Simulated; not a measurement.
Sg IV, configuration [Rn] 5f14 6d3. Calculated with a radial shooting solver on a logarithmic mesh with Libxc functionals: Dirac Kohn-Sham, RPBE, spin-unpolarised, spherical densities, point nucleus; open shells are shared between the two j in proportion to 2j + 1.

Unscreened Slater integrals over Kohn-Sham orbitals (eV). Large and small components are both included.

F0(6d5/2,6d5/2): 12.108
F2(6d5/2,6d5/2): 6.4881
F4(6d5/2,6d5/2): 4.3403
F0(6d5/2,6d3/2): 12.426
F2(6d5/2,6d3/2): 6.6398
G2(6d5/2,6d3/2): 6.6150
G4(6d5/2,6d3/2): 4.4280
F0(6d5/2,5f7/2): 15.096
F2(6d5/2,5f7/2): 4.4685
F4(6d5/2,5f7/2): 2.2358
G1(6d5/2,5f7/2): 1.8149
G3(6d5/2,5f7/2): 1.5194
G5(6d5/2,5f7/2): 1.1917
F0(6d5/2,5f5/2): 15.143
F2(6d5/2,5f5/2): 4.3522
F4(6d5/2,5f5/2): 2.1452
G1(6d5/2,5f5/2): 1.6492
G3(6d5/2,5f5/2): 1.4116
G5(6d5/2,5f5/2): 1.1152
F0(6d3/2,6d3/2): 12.779
F2(6d3/2,6d3/2): 6.8441
F0(6d3/2,5f7/2): 15.835
F2(6d3/2,5f7/2): 4.9674
G3(6d3/2,5f7/2): 1.8152
G5(6d3/2,5f7/2): 1.4108
F0(6d3/2,5f5/2): 15.889
F2(6d3/2,5f5/2): 4.8447
G1(6d3/2,5f5/2): 2.0376
G3(6d3/2,5f5/2): 1.6904
F0(5f7/2,5f7/2): 28.206
F2(5f7/2,5f7/2): 14.182
F4(5f7/2,5f7/2): 9.3562
F6(5f7/2,5f7/2): 6.9111
F0(5f7/2,5f5/2): 28.578
F2(5f7/2,5f5/2): 14.368
F4(5f7/2,5f5/2): 9.4833
G2(5f7/2,5f5/2): 14.335
G4(5f7/2,5f5/2): 9.4649
G6(5f7/2,5f5/2): 6.9942
F0(5f5/2,5f5/2): 28.965
F2(5f5/2,5f5/2): 14.577
F4(5f5/2,5f5/2): 9.6286

The calculation behind this took 0.31 s of wall time on one thread (processor not recorded).
